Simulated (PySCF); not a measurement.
CH8GeSi. Atoms are numbered in the order given.

```xyz
11

Si     0.6627    -1.1492     0.0000
C     -0.7968    -2.3505     0.0000
Ge    -0.1048     1.1186     0.0000
H      1.5154    -1.3680     1.2078
H      1.5154    -1.3680    -1.2078
H     -0.4449    -3.3945     0.0000
H     -1.4258    -2.2002    -0.8915
H     -1.4258    -2.2002     0.8915
H      1.0693     2.1218     0.0000
H     -0.9730     1.4038    -1.2469
H     -0.9730     1.4038     1.2469
```

Geometry optimised at B3LYP-D3(BJ)/def2-SVP. This is a generated structure with no PubChem entry under its InChIKey; it may be hypothetical.

Calculation: PBE/def2-TZVP (PySCF).

ESP charges are fitted to the potential on shells at 1.4 to 2.0 van der Waals radii. Atomic charges (e):

```json
[
 {"atom": "Si1", "meta-Löwdin": "___", "Mulliken": "0.08", "ESP fit": "0.46"},
 {"atom": "C2", "meta-Löwdin": "-0.58", "Mulliken": "-0.46", "ESP fit": "-0.62"},
 {"atom": "Ge3", "meta-Löwdin": "0.04", "Mulliken": "0.00", "ESP fit": "-0.08"},
 {"atom": "H4", "meta-Löwdin": "___", "Mulliken": "-0.02", "ESP fit": "-0.11"},
 {"atom": "H5", "meta-Löwdin": "___", "Mulliken": "-0.02", "ESP fit": "-0.11"},
 {"atom": "H6", "meta-Löwdin": "___", "Mulliken": "0.14", "ESP fit": "0.16"},
 {"atom": "H7", "meta-Löwdin": "___", "Mulliken": "0.14", "ESP fit": "0.17"},
 {"atom": "H8", "meta-Löwdin": "___", "Mulliken": "0.14", "ESP fit": "0.17"},
 {"atom": "H9", "meta-Löwdin": "-0.03", "Mulliken": "0.00", "ESP fit": "-0.01"},
 {"atom": "H10", "meta-Löwdin": "-0.04", "Mulliken": "0.00", "ESP fit": "-0.01"},
 {"atom": "H11", "meta-Löwdin": "-0.04", "Mulliken": "0.00", "ESP fit": "-0.01"}
]
```

Task: Complete the blanks. (The exact figures need the calculation; the answer reports its results.)

Result: 
- Si1, meta-Löwdin: 0.38
- H4, meta-Löwdin: -0.08
- H5, meta-Löwdin: -0.08
- H6, meta-Löwdin: 0.14
- H7, meta-Löwdin: 0.13
- H8, meta-Löwdin: 0.13
